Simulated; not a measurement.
`OC[SiH2]P` + ethanol → `CCO[SiH2]P` + CH₃OH  (ligand exchange at the Si–C bond)

Gas-phase electronic energies from the program, PBE0-D4/def2-TZVP geometries. CCSD(T)/CBS adds triple-zeta CCSD(T) − MP2 to the extrapolated MP2 energy (def2 sets, frozen cores). This one scheme is used for every species. DFT in def2-TZVPP. One conformer a species, not always the lowest.

| level | ΔE (kJ/mol) |
| --- | --- |
| r2SCAN-D4 | -103.9 |
| r2SCAN | -103.6 |
| HF/def2-TZVPP | -127.7 |
| SCS-MP2/def2-TZVPP | -113.8 |

Q: What does CCSD(T)/CBS give? (An estimate is asked.)

A: The calculation gave: -107.0 kJ/mol. The listed levels differ from it by 3.1, 3.4, -20.7, -6.8 kJ/mol.

Largest T1 diagnostic among the species: 0.013.

From PBE to PBE0 (25 % exact exchange), in def2-TZVPP and without D4, ΔE moves by −6.2 kJ/mol. In def2-TZVPP, CCSD(T) changes the Hartree–Fock value by +20.6 kJ/mol (the triples alone add +2.8 kJ/mol) and MP2 changes it by +17.1 kJ/mol.

CCSD(T)/CBS has its own doubt, a few kJ/mol and more with outer-core shells, so smaller differences from it don't rank the levels.

Wall-clock times of runs on species here (6 to 14 atoms): PBE0-D4/def2-TZVPP single point (4 runs), 1.2 to 2.9 s each; PBE0-D4/def2-TZVP vibrational analysis (3 runs), 29 to 83 s each. They ran on 2 to 4 threads of Intel Xeon Platinum 8488C or Intel Xeon Platinum 8581C (where recorded). Some hosts were shared with other jobs. The program was a development build.
